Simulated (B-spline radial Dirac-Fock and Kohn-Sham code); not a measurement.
**X-ray scattering factor of Lr⁸⁷⁺**

System: lawrencium as Lr⁸⁷⁺, 1s2 2s2 2p6 3s2 3p4.

The computed values come from a radial B-spline solver: relativistic Hartree-Fock (Dirac-Fock) wave functions, averaged over the configuration. f₀ is the Fourier transform of the spherical electron density, S the Waller-Hartree incoherent function, and s = sin θ/λ.

```
s (Å⁻¹)      f₀      S
      0  16.000  0.000
   0.05  15.998  0.003
    0.1  15.991  0.011
   0.15  15.980  0.024
    0.2  15.965  0.043
   0.25  15.945  0.066
    0.3  15.921  0.096
   0.35  15.893  0.130
    0.4  15.861  0.169
   0.45  15.824  0.213
    0.5  15.783  0.262
    0.6  15.689  0.374
    0.7  15.580  0.504
    0.8  15.455  0.651
    0.9  15.316  0.813
      1  15.163  0.989
    1.1  14.997  1.178
    1.2  14.819  1.378
    1.4  14.431  1.806
    1.6  14.006  2.261
    1.8  13.553  2.733
      2  13.079  3.210
    2.5  11.855  4.378
      3  10.658  5.448
    3.5   9.565  6.386
      4   8.618  7.192
      5   7.175  8.485
      6   6.198  9.489
```

f₀ starts at the number of electrons, 16, and has fallen to half at s ≈ 4.43 Å⁻¹. The sum of ⟨r²⟩ over the electrons is 0.1191 bohr².
